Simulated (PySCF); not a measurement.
## Correlation energy of La²⁺ (lanthanum, charge +2)

[Xe] 6s1, 2S determinant (an excited configuration). Calculation: PySCF 2.14, in cc-pVDZ-X2C (8s7p5d3f1g, 84 functions); scalar relativity by spin-free X2C-1e. Frozen: [Kr] 4d10; 9 electrons correlated.

```json
{"level": "CCSD", "correlation energy (mhartree)": "-204.42"}
{"level": "(T)", "correlation energy (mhartree)": "-6.29"}
{"level": "CCSD(T)", "correlation energy (mhartree)": "-210.71"}
```

Diagnostics: T1 = 0.0067, D1 = 0.0276, largest double amplitude 0.030.

Cost of the coupled-cluster step: roughly 10 core-seconds, for 9 correlated electrons.
